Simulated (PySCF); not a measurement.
Bonds: Mo1-N2 2.131 Å, Mo1-C4 2.001 Å, Mo1-C6 2.052 Å, Mo1-C8 2.052 Å, Mo1-C10 2.052 Å, Mo1-C12 2.052 Å, N2-N3 1.106 Å, C4-O5 1.146 Å, C6-O7 1.142 Å, C8-O9 1.142 Å, C10-O11 1.142 Å, C12-O13 1.142 Å.

Geometry: PBE0-D3(BJ)/def2-SVP; GIAO shifts from PySCF, gas phase, scalar relativity only through the core potential, averaged over equivalent atoms.

At wB97X-D/pcSseg-1 (def2-TZVP on Mo) (244 basis functions, 77 s wall time on 1 thread of an Arm Neoverse V1, shared host):
| atoms | δ (ppm) |
| --- | --- |
| N3 | 393.5 |
| N2 | 342.8 |
| C4 | 222.6 |
| C6/C8/C10/C12 | 216.9 |
| O5 | 425.3 |
| O7/O9/O11/O13 | 424.9 |

Chemical shifts δ = σref − σ; 15N (263.98 ppm) against NH3; 13C (184.54 ppm) vs TMS; 17O (333.19 ppm) against H2O, all at this level.

Predict the values at PBE0/pcSseg-1 (def2-TZVP on Mo) on the same geometry.

Results:


```csv
atoms,δ at PBE0/pcSseg-1 (def2-TZVP on Mo),change
N3,392.2,-1.3
N2,340.9,-1.9
C4,219.8,-2.8
C6/C8/C10/C12,214.5,-2.4
O5,424.3,-1.0
O7/O9/O11/O13,424.0,-0.9
```

Chemical shifts δ = σref − σ; NH3 for 15N (σ = 265.67 ppm); 13C (σ = 184.41 ppm) vs TMS; H2O for 17O (σ = 334.56 ppm), all at this level.

The largest change is at C4 (carbon bonded to Mo, O). Cost: 244 basis functions, 81 s wall time on 1 thread of an Arm Neoverse V1, shared host.

Mo is described by an effective core potential, so it has no shielding of its own here; spin–orbit effects on the atoms bonded to it, which can be large, are absent, and the values of these neighbours are rough. Unscaled 17O shifts of doubly bonded oxygen tend to come out too high, by tens of ppm or more. Experimental scales use liquid or dissolved standards, which lie at an offset from isolated NH3 (liquid NH3: subtract about 20 ppm) and H2O (liquid H2O: subtract about 36 ppm). Unscaled 15N shifts of sp2 nitrogen come out 20 to 40 ppm too high even then.
